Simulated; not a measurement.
Cost and result for the atomization energy of C5H4O3, SMILES `CC1=CC(=O)OC1=O` (12 atoms, 12 bonds).

```xyz
12

C     1.572    0.407    0.670
C     0.261    0.059    0.088
C    -0.086   -0.414   -1.107
C    -1.551   -0.578   -1.143
O    -2.257   -0.969   -2.014
O    -2.052   -0.180    0.086
C    -1.000    0.216    0.872
O    -1.137    0.609    1.985
H     1.579    1.455    0.981
H     2.382    0.236   -0.037
H     1.751   -0.182    1.573
H     0.538   -0.658   -1.954
```

The species carries charge 0 and has multiplicity 1. Geometry: relaxed with PBE0-D4/def2-TZVP. Program: an electronic-structure code. All runs use 2 threads of an AMD EPYC 7R13 on a shared host and a share of an NVIDIA H100 80 GB. Times are those of one run each, without the atoms' runs, and a repeat can differ threefold. Electronic energies, without spin–orbit coupling; frozen cores. CCSD(T)/CBS adds CCSD(T) − MP2 in def2-TZVPP to the MP2 limit, and its time is that of the two runs behind it. T1 = 0.016; the RHF reference is unstable towards UHF. B3LYP takes the VWN-RPA correlation (the form of Gaussian; ORCA's B3LYP/G). HSE06 is the plane-wave form, built on full-range PBE exchange.

CCSD(T)/CBS is a level of theory with its own doubt, some kJ/mol a heavy atom from the limit and from the frozen cores, so smaller differences don't rank the functionals.

```json
{"level": "BHLYP-D4/def2-TZVPP", "functions": "304", "wall time": "2.6 s", "atomization (kJ/mol)": "5528.5", "difference from CCSD(T)/CBS": "-268.6", "per bond": "-22.4"}
{"level": "revPBE-D4/def2-TZVPP", "functions": "304", "wall time": "2.7 s", "atomization (kJ/mol)": "5911.7", "difference from CCSD(T)/CBS": "114.6", "per bond": "9.6"}
{"level": "PBE-D4/def2-TZVPP (with forces)", "functions": "304", "wall time": "3 s", "atomization (kJ/mol)": "6105.9", "difference from CCSD(T)/CBS": "308.8", "per bond": "25.7"}
{"level": "r2SCANh-D4/def2-TZVPP", "functions": "304", "wall time": "3.4 s", "atomization (kJ/mol)": "5809.5", "difference from CCSD(T)/CBS": "12.4", "per bond": "1.0"}
{"level": "B3LYP-D4/def2-TZVPP (with forces)", "functions": "304", "wall time": "3.4 s", "atomization (kJ/mol)": "5810.2", "difference from CCSD(T)/CBS": "13.1", "per bond": "1.1"}
{"level": "CAM-B3LYP-D4/def2-TZVPP", "functions": "304", "wall time": "4.1 s", "atomization (kJ/mol)": "5838.5", "difference from CCSD(T)/CBS": "41.4", "per bond": "3.5"}
{"level": "HSE06-D4/def2-TZVPP", "functions": "304", "wall time": "4.1 s", "atomization (kJ/mol)": "5907.2", "difference from CCSD(T)/CBS": "110.1", "per bond": "9.2"}
{"level": "CCSD(T)/def2-SVP", "functions": "132", "wall time": "4.9 s", "atomization (kJ/mol)": "5559.7", "difference from CCSD(T)/CBS": "-237.4", "per bond": "-19.8"}
{"level": "BLYP-D4/def2-TZVPP", "functions": "304", "wall time": "5.5 s", "atomization (kJ/mol)": "5872.6", "difference from CCSD(T)/CBS": "75.5", "per bond": "6.3"}
{"level": "MP2/def2-QZVPP", "functions": "576", "wall time": "6.5 s", "atomization (kJ/mol)": "5957.0", "difference from CCSD(T)/CBS": "159.9", "per bond": "13.3"}
{"level": "ωB97M-V/def2-TZVPP (with forces)", "functions": "304", "wall time": "7 s", "atomization (kJ/mol)": "5838.0", "difference from CCSD(T)/CBS": "40.9", "per bond": "3.4"}
{"level": "CCSD(T)/def2-TZVPP", "functions": "304", "wall time": "13 s", "atomization (kJ/mol)": "5641.4", "difference from CCSD(T)/CBS": "-155.7", "per bond": "-13.0"}
{"level": "CCSD(T)/CBS(def2)", "functions": "–", "wall time": "20 s", "atomization (kJ/mol)": "5797.1", "difference from CCSD(T)/CBS": "0.0", "per bond": "0.0"}
```

From BLYP to BHLYP (50 % exact exchange), in def2-TZVPP and without D4, the atomization energy moves by −312.0 kJ/mol: exact exchange takes away binding that semilocal exchange gives to molecules. In def2-TZVPP, CCSD(T) changes the Hartree–Fock value by +1615.3 kJ/mol (the triples alone add +136.3 kJ/mol) and MP2 changes it by +1839.2 kJ/mol; breaking electron pairs costs correlation energy, which Hartree–Fock lacks. At CCSD(T), def2-SVP lies −237.4 kJ/mol from the extrapolated value and def2-TZVPP −155.7 kJ/mol: correlation converges slowly with the basis, and small sets miss more of it in the bonded molecule than in its fragments.
